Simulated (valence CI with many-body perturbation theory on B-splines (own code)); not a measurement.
## E1 transitions of Bk82+

Computed by relativistic CI+MBPT: five valence electrons over a frozen Dirac-Fock core [Ne], a basis of 11 s, 11 p, 10 d, 8 f, 5 g, 2 h functions for each j, with the one-electron correlation potential Σ1, the two-electron term Σ2, the three-electron term Σ3, Breit, model QED; selected CI, second order for the rest, scaled by the run's own slope (own B-spline code, finite nucleus).

No measured spectrum was set against this ion. As an estimate, large intervals hold to a few tenths of a per cent, small ones and those within an open d or f shell to about a per cent. Among the levels kept, up to 3400 cm⁻¹ of a level comes from second order outside the variational space, and about a tenth of that is noise between levels of different J, which matters for small intervals.

Lines 1 to 50 of 596 in falling wavelength, among levels below 280.98 Ry, chosen from the strongest by gf and those to the six lowest levels. Wavelengths and rates use the calculated energies. Electric multipoles are in the length gauge, E1 and E2 with the static RPA response of the core. Weak lines are less certain than strong ones. Lines between different terms over intervals too small for the method are left out, as are lines whose strength nearly cancels.

Levels are named by their leading jj configuration (3d3/2^4 stands for four electrons in 3d with j = 3/2), which in mixed levels can hold well under half, so a name can repeat and another be missing. Letters in brackets count levels of one name in rising energy.

```
λ vac (Å)                               Upper                               Lower   A (s⁻¹)  log gf  Branch %
    60.58      (3s 3p1/2 3p3/2 3d3/2^2) J=9/2          (3s^2 3p3/2 3d3/2^2) J=7/2  1.29e+10   -1.15       0.2
    54.72      (3s 3p1/2^2 3d3/2 3d5/2) J=9/2  (3s^2 3p1/2 3d3/2 3d5/2) J=7/2 [b]  2.37e+10   -0.97       1.7
    53.68      (3s 3p1/2^2 3p3/2 3d3/2) J=7/2  (3s^2 3p1/2 3p3/2 3d3/2) J=5/2 [b]  1.87e+10   -1.19      11.2
    51.54      (3s 3p1/2 3p3/2^2 3d3/2) J=9/2          (3s^2 3p3/2^2 3d3/2) J=7/2  2.75e+10   -0.96       0.3
    49.99       (3p1/2^2 3p3/2^2 3d3/2) J=7/2  (3s 3p1/2 3p3/2^2 3d3/2) J=5/2 [e]  1.86e+10   -1.25       0.1
    49.85  (3s 3p1/2 3p3/2 3d3/2^2) J=7/2 [b]          (3s^2 3p3/2 3d3/2^2) J=7/2  2.89e+10   -1.06       0.1
    47.98      (3s 3p1/2^2 3p3/2 3d5/2) J=9/2      (3s^2 3p1/2 3p3/2 3d5/2) J=9/2  2.56e+10   -1.05      29.9
    47.50          (3s 3p1/2^2 3p3/2^2) J=5/2          (3s^2 3p1/2 3p3/2^2) J=5/2  2.20e+10   -1.35       0.6
    47.10     (3s 3p1/2 3p3/2^2 3d5/2) J=11/2          (3s^2 3p3/2^2 3d5/2) J=9/2  4.55e+10   -0.74       0.9
    47.03  (3s 3p1/2^2 3p3/2 3d5/2) J=7/2 [a]  (3s^2 3p1/2 3p3/2 3d5/2) J=5/2 [b]  2.55e+10   -1.17       1.4
    46.41  (3s 3p1/2 3p3/2^2 3d5/2) J=9/2 [b]          (3s^2 3p3/2^2 3d5/2) J=7/2  4.51e+10   -0.84       0.8
    46.07  (3s 3p1/2 3p3/2^2 3d5/2) J=7/2 [e]      (3s^2 3p3/2^2 3d5/2) J=5/2 [b]  4.93e+10   -0.90       0.3
    45.97          (3s 3p1/2^2 3d5/2^2) J=9/2          (3s^2 3p1/2 3d5/2^2) J=9/2  3.89e+10   -0.91       1.7
    45.94  (3s^2 3p1/2 3p3/2 3d3/2) J=3/2 [a]          (3s^2 3p1/2 3p3/2^2) J=1/2  2.03e+08   -3.59       0.0
    45.59          (3s 3p1/2^2 3d3/2^2) J=5/2  (3s 3p1/2^2 3p3/2 3d3/2) J=5/2 [b]  2.89e+10   -1.27      15.4
    45.57            (3s 3p1/2 3p3/2^3) J=5/2                (3s^2 3p3/2^3) J=3/2  4.23e+10   -1.10       0.3
    45.11          (3s 3p1/2^2 3d5/2^2) J=9/2          (3s^2 3p1/2 3d5/2^2) J=7/2  7.40e+10   -0.65       3.2
    45.08       (3p1/2^2 3p3/2^2 3d3/2) J=7/2  (3s 3p1/2 3p3/2^2 3d3/2) J=7/2 [c]  3.72e+10   -1.04       0.2
    45.04      (3s 3p1/2^2 3p3/2 3d5/2) J=9/2  (3s^2 3p1/2 3p3/2 3d5/2) J=7/2 [a]  5.65e+10   -0.76      65.9
    44.91          (3s 3p1/2^2 3p3/2^2) J=5/2          (3s^2 3p1/2 3p3/2^2) J=3/2  3.85e+10   -1.16       1.1
    44.87      (3s 3p1/2^2 3p3/2 3d5/2) J=5/2  (3s^2 3p1/2 3p3/2 3d5/2) J=5/2 [a]  3.68e+10   -1.18       1.1
    44.72  (3s 3p1/2^2 3p3/2 3d3/2) J=5/2 [a]  (3s^2 3p1/2 3p3/2 3d3/2) J=5/2 [a]  3.56e+10   -1.19      20.8
    44.71          (3s 3p1/2^2 3d5/2^2) J=5/2          (3s^2 3p1/2 3d5/2^2) J=5/2  5.25e+10   -1.02       2.0
    44.71      (3s 3p1/2^2 3p3/2 3d3/2) J=7/2      (3s^2 3p1/2 3p3/2 3d3/2) J=7/2  3.68e+10   -1.05      22.0
    44.27          (3s 3p1/2^2 3p3/2^2) J=1/2          (3s^2 3p1/2 3p3/2^2) J=1/2  5.76e+10   -1.47       1.1
    44.26          (3s 3p1/2^2 3d5/2^2) J=5/2          (3s^2 3p1/2 3d5/2^2) J=3/2  6.34e+10   -0.95       2.5
    44.24  (3s 3p1/2^2 3d3/2 3d5/2) J=7/2 [a]  (3s^2 3p1/2 3d3/2 3d5/2) J=7/2 [a]  4.87e+10   -0.94       4.0
    44.14  (3s 3p1/2 3p3/2^2 3d3/2) J=5/2 [c]          (3s^2 3p3/2^2 3d3/2) J=5/2  3.14e+10   -1.26       0.1
    44.10      (3s 3p1/2^2 3p3/2 3d5/2) J=5/2  (3s^2 3p1/2 3p3/2 3d5/2) J=3/2 [a]  5.24e+10   -1.04       1.6
    43.78       (3p1/2^2 3p3/2^2 3d3/2) J=5/2  (3s 3p1/2 3p3/2^2 3d3/2) J=5/2 [c]  3.38e+10   -1.23       0.1
    43.63  (3s 3p1/2^2 3d3/2 3d5/2) J=7/2 [a]  (3s^2 3p1/2 3d3/2 3d5/2) J=5/2 [a]  4.39e+10   -1.00       3.6
    43.49          (3s 3p1/2^2 3d5/2^2) J=1/2          (3s^2 3p1/2 3d5/2^2) J=1/2  1.20e+11   -1.17       4.0
    43.26      (3s 3p1/2^2 3d3/2 3d5/2) J=9/2      (3s^2 3p1/2 3d3/2 3d5/2) J=9/2  4.87e+10   -0.86       3.6
    43.23  (3s 3p1/2 3p3/2^2 3d5/2) J=7/2 [d]      (3s^2 3p3/2^2 3d5/2) J=5/2 [a]  3.73e+10   -1.08       0.1
    43.23  (3s 3p1/2 3p3/2^2 3d3/2) J=7/2 [c]          (3s^2 3p3/2^2 3d3/2) J=7/2  5.26e+10   -0.93       0.1
    43.11  (3s 3p1/2^2 3p3/2 3d5/2) J=3/2 [b]  (3s^2 3p1/2 3p3/2 3d5/2) J=3/2 [b]  5.86e+10   -1.18       0.8
    42.75  (3s^2 3p1/2 3p3/2 3d3/2) J=1/2 [a]          (3s^2 3p1/2 3p3/2^2) J=1/2  2.91e+10   -1.80      10.1
    42.47  (3s 3p1/2^2 3p3/2 3d5/2) J=3/2 [a]  (3s^2 3p1/2 3p3/2 3d5/2) J=5/2 [a]  6.63e+10   -1.14       2.3
    42.42  (3s^2 3p1/2 3p3/2 3d3/2) J=3/2 [a]          (3s^2 3p1/2 3p3/2^2) J=5/2  4.09e+10   -1.35       0.9
    42.38  (3s^2 3p1/2 3p3/2 3d3/2) J=3/2 [b]          (3s^2 3p1/2 3p3/2^2) J=1/2  6.39e+09   -2.16       0.2
    42.30  (3s^2 3p1/2 3d3/2 3d5/2) J=5/2 [a]  (3s^2 3p1/2 3p3/2 3d5/2) J=7/2 [b]  3.54e+10   -1.24       1.2
    42.16  (3s 3p1/2 3p3/2^2 3d5/2) J=5/2 [e]      (3s^2 3p3/2^2 3d5/2) J=5/2 [a]  3.69e+10   -1.23       0.2
    42.13          (3s 3p1/2^2 3d3/2^2) J=3/2          (3s^2 3p1/2 3d3/2^2) J=5/2  9.32e+10   -1.00      57.6
    42.06          (3s 3p1/2^2 3d5/2^2) J=3/2          (3s^2 3p1/2 3d5/2^2) J=5/2  9.63e+10   -0.99       3.6
    41.88  (3s 3p1/2 3p3/2^2 3d5/2) J=5/2 [f]      (3s^2 3p3/2^2 3d5/2) J=5/2 [b]  4.55e+10   -1.14       0.1
    41.73  (3s 3p1/2 3p3/2^2 3d5/2) J=7/2 [b]          (3s^2 3p3/2^2 3d5/2) J=7/2  4.14e+10   -1.06       0.4
    41.49  (3s 3p1/2^2 3d3/2 3d5/2) J=7/2 [b]      (3s^2 3p1/2 3d3/2 3d5/2) J=9/2  8.73e+10   -0.74       6.4
    41.38          (3s 3p1/2^2 3d5/2^2) J=7/2          (3s^2 3p1/2 3d5/2^2) J=9/2  9.36e+10   -0.72       3.9
    41.34        (3s 3p1/2 3p3/2^3) J=3/2 [b]                (3s^2 3p3/2^3) J=3/2  5.46e+10   -1.25       0.2
    41.04      (3s 3p1/2 3p3/2 3d3/2^2) J=9/2  (3s 3p1/2 3p3/2^2 3d3/2) J=7/2 [b]  2.33e+10   -1.23       0.3
```

Problem. How does gf follow from A for the line at 41.73 Å?

Solution. gf = 1.4992 × (2J+1)_upper × A / σ², with σ = 2396622 cm⁻¹ and 2J+1 = 8: gf = 0.0865.

Time and hardware: the calculation behind this took 3.5 min of wall time on one thread of Intel Xeon Platinum 8259CL (Skylake/Cascade Lake). The host was shared, so the time is rough.
